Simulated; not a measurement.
Values are calculated unless marked as measured or tabulated.
Species: Tb3+. Configuration: [Xe] 4f8 (the NIST ground configuration). Level of theory: non-relativistic Kohn-Sham, r2SCAN, spin-polarised, spherical densities, point nucleus; open shells are filled with parallel spins first (spin-orbit coupling, left out, can overturn this in heavy ions); meta-GGA in the generalised Kohn-Sham scheme; relativity is left out, which matters for an element this heavy (a radial shooting solver on a logarithmic mesh with Libxc functionals).

Normalised radial functions P(r) = r R(r), r in bohr:

```
   r/bohr * 5s up (the largest magnitude, 1.01, reaches the edge; | marks zero)
 0.003595                             | *
 0.004719                             |  *
 0.006244                             |  *
 0.008262                             |   *
  0.01093                             |   *
  0.01446                             |   *
  0.01898                             |  *
  0.02512                             |*
  0.03324                            *|
  0.04397                         *   |
  0.05818                       *     |
  0.07698                       *     |
    0.101                           * |
   0.1337                             |   *
   0.1769                             |        *
   0.2341                             |      *
   0.3097                          *  |
   0.4098                *            |
   0.5379                 *           |
   0.7117                             |  *
   0.9416                             |                   *
    1.246                             |                          *
    1.648                             |                    *
    2.181                             |          *
    2.863                             |   *
    3.788                             |*
    5.012                             *
```

5s up: eigenvalue -71.861 eV, 4 radial nodes at r = 0.0298, 0.113, 0.289, 0.681 bohr, <r> = 1.38 bohr, 90 % of the charge inside 1.97 bohr.

Time and hardware: the calculation behind this needed 0.21 s on one thread (processor not recorded).
